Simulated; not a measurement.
Pulling on the Si4–H5 bond in BeH4OSi (SMILES [BeH][O][SiH3]) (multiplicity 1 held, fragments rigid). Energies count from the point at 1.481 Å.
Geometry at that point (charge 0, multiplicity 1):
```xyz
7

Be    -1.5733    -0.9306     1.0320
H     -2.5663    -1.5179     1.6833
O     -0.5220    -0.3087     0.3424
Si     0.7004     0.4143    -0.4594
H      0.7902    -0.1299    -1.8341
H      1.9793     0.1660     0.2455
H      0.4603     1.8742    -0.5299
```

R- and RO- levels are restricted; in cc, def2 and unpolarised 6-31G sets they are followed outwards from rest. Unrestricted levels (U-) break spin symmetry where that is lower. Curves can end on different states.

Cores are frozen in the correlated methods.

Codes used: unnamed code (Gaussian orbitals). Each number belongs to the level named beside it.

One of these levels gives 91.50 kcal/mol for the energy at R = 4.740 Å. Which?
A) R-CCSD/cc-pV(D+d)Z
B) R-HF/cc-pV(D+d)Z
C) U-MP2/cc-pV(D+d)Z

C, U-MP2/cc-pV(D+d)Z. The others give 174.70 (R-HF/cc-pV(D+d)Z), 104.18 (R-CCSD/cc-pV(D+d)Z). Both restricted values end too high because a closed-shell reference cannot describe the two separated radicals: this is a failure of those methods at this distance, not the bond's true energy.

Doubts at one or more of the structures used: a restricted determinant that unrestricted orbitals would lower (R-HF/cc-pV(D+d)Z, R-CCSD/cc-pV(D+d)Z); a spin-contaminated determinant (U-MP2/cc-pV(D+d)Z); other coupled-cluster roots lie near (R-CCSD/cc-pV(D+d)Z); T1 above 0.05 (R-CCSD/cc-pV(D+d)Z).

The program is an electronic-structure code.
